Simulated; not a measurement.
Question: Coulomb parameter of the 5d shell of the rhenium ion Re2+ in the model configuration [Xe] 4f14 5d4 6s1, as a second difference U = [E(n + 0.5) + E(n - 0.5) - 2 E(n)] / (0.5)^2 with all orbitals relaxed. "Bare": the charge of the atom changes with n. "Screened": the 6s shell takes up the change at fixed total charge, which measures U(5d,5d) + U(6s,6s) - 2 U(5d,6s). Calculated with a radial shooting solver on a logarithmic mesh with Libxc functionals: scalar-relativistic Kohn-Sham, BLYP, spin-unpolarised, spherical densities, finite nucleus; Fermi nuclear charge, rms radius 5.3698 fm. Estimate both.

Answer: U(bare) = 11.353 eV, U(screened by 6s) = 1.051 eV, against the Slater integral F0(5d,5d) = 14.188 eV with frozen orbitals.

Timing: 5 timed runs behind this took 0.31 to 0.34 s of wall time each (median 0.32 s), on one thread (processor not recorded).
